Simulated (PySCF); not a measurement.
Species: C₃H₅F₃O.
Atom-mapped SMILES: `[CH3:1][O:2][C@H:3]([F:4])[CH:5]([F:6])[F:7]` (hydrogens: H8, H9, H10 on C1; H11 on C3; H12 on C5)

Geometry (PBE0-D3(BJ)/def2-SVP, Å), atoms numbered from 1 in this order:
```xyz
12
C3H5F3O angstrom
C      1.759   -0.581    0.347
O      0.741    0.334    0.022
C     -0.487   -0.214   -0.131
F     -0.562   -0.971   -1.277
C     -1.523    0.894   -0.243
F     -1.645    1.504    0.952
F     -1.145    1.801   -1.154
H      1.903   -1.323   -0.455
H      1.533   -1.111    1.290
H      2.684   -0.006    0.474
H     -0.758   -0.884    0.712
H     -2.502    0.475   -0.538
```

The calculation used PBE0-D3(BJ)/def2-SVP geometry optimisation, gas phase in PySCF.

Masses are those of the commonest isotopes; rigid-rotor values at the optimised geometry. The values belong to one conformer with, in the numbering `[CH3:1][O:2][C@H:3]([F:4])[CH:5]([F:6])[F:7]`, C1–O2–C3–F4 -71°, O2–C3–C5–F6 -70°.

(1) Give the principal moments of inertia and the rotational constants in MHz.

(2) Classify the top.

(3) What does the inertial defect say?

(4) Give the other two planar moments, Paa and Pbb, and the rms extents of the mass along the axes.

(5) Where do the levels up to J = 3 lie, in MHz?

(6) Which lines would a microwave search look for?

(7) Estimate the classical rotational partition function at 50 K, 100 K and 298.15 K.

Answers

(1) Ia = 127.67, Ib = 264.04, Ic = 308.94 u·Å²; 505379 MHz·u·Å²/I gives A = 3958, B = 1914, C = 1636 MHz.

(2) An asymmetric top; Ray's κ = -0.760.

(3) Not planar: Δ = Ic − Ia − Ib = -82.77 u·Å². For a rigid frame Δ = −2 Σ m c², so Σ m c² = 41.38 u·Å² lies off the ab plane: 4.77 from hydrogen and 36.61 from heavier atoms. The atom farthest from that plane is 1.52 Å away.

(4) Paa = Σ m a² = (Ib + Ic − Ia)/2 = 222.65 and Pbb = Σ m b² = (Ia + Ic − Ib)/2 = 86.29 u·Å². With the mass M = 114.03 u, the rms extents √(P/M) along a, b and c are 1.40, 0.87, 0.60 Å.

(5) Above 0(0,0):
J = 1: 1(0,1) 3550, 1(1,1) 5594, 1(1,0) 5872
J = 2: 2(0,2) 10623, 2(1,2) 12416, 2(1,1) 13250, 2(2,1) 19383, 2(2,0) 19410
J = 3: 3(0,3) 21168, 3(1,3) 22632, 3(1,2) 24300, 3(2,2) 30033, 3(2,1) 30164, 3(3,1) 40966, 3(3,0) 40967
Those of J = 1 are B + C, A + C and A + B.

(6) The dipole components are |μa| = 1.67 D, |μb| = 0.26 D, |μc| = 1.84 D. The squared components, which scale the intensities, stand as 0.82 : 0.02 : 1.00 (a : b : c). Some lines, for components of 0.1 D or more:

```json
{"type": "c", "branch": "Q", "J(Ka,Kc)": "3(1,3) ← 3(0,3)", "MHz": "1464", "lower level (cm⁻¹)": "0.706"}
{"type": "b", "branch": "Q", "J(Ka,Kc)": "1(1,0) ← 1(0,1)", "MHz": "2323", "lower level (cm⁻¹)": "0.118"}
{"type": "b", "branch": "Q", "J(Ka,Kc)": "3(1,2) ← 3(0,3)", "MHz": "3132", "lower level (cm⁻¹)": "0.706"}
{"type": "c", "branch": "Q", "J(Ka,Kc)": "3(2,2) ← 3(1,2)", "MHz": "5733", "lower level (cm⁻¹)": "0.811"}
{"type": "c", "branch": "Q", "J(Ka,Kc)": "2(2,1) ← 2(1,1)", "MHz": "6133", "lower level (cm⁻¹)": "0.442"}
{"type": "b", "branch": "Q", "J(Ka,Kc)": "2(2,0) ← 2(1,1)", "MHz": "6159", "lower level (cm⁻¹)": "0.442"}
{"type": "b", "branch": "R", "J(Ka,Kc)": "3(0,3) ← 2(1,2)", "MHz": "8753", "lower level (cm⁻¹)": "0.414"}
{"type": "c", "branch": "R", "J(Ka,Kc)": "2(1,1) ← 1(0,1)", "MHz": "9700", "lower level (cm⁻¹)": "0.118"}
{"type": "a", "branch": "R", "J(Ka,Kc)": "3(1,2) ← 2(1,1)", "MHz": "11050", "lower level (cm⁻¹)": "0.442"}
{"type": "c", "branch": "R", "J(Ka,Kc)": "2(2,0) ← 1(1,0)", "MHz": "13537", "lower level (cm⁻¹)": "0.196"}
{"type": "c", "branch": "R", "J(Ka,Kc)": "3(1,2) ← 2(0,2)", "MHz": "13677", "lower level (cm⁻¹)": "0.354"}
{"type": "c", "branch": "R", "J(Ka,Kc)": "3(2,1) ← 2(1,1)", "MHz": "16914", "lower level (cm⁻¹)": "0.442"}
{"type": "b", "branch": "R", "J(Ka,Kc)": "3(3,0) ← 2(2,1)", "MHz": "21584", "lower level (cm⁻¹)": "0.647"}
```

(7) Point group C1, symmetry number σ = 1; q = (√π/σ)·√((kT/h)³/(ABC)), k/h = 20836.6 MHz/K: 16900 at 50 K, 47900 at 100 K, 247000 at 298.15 K.

No frequency check. No vibrational averaging or centrifugal distortion is included, and the geometry carries the error of its method. A rigid rotor knows nothing of internal rotation, which can split or shift real lines.

On one thread, Arm Neoverse V2 (aarch64), no GPU, shared host with 192 logical CPUs at a one-minute load of 34, this took 56 s of wall time and 0.51 GiB of memory at its peak. This is the geometry optimisation.
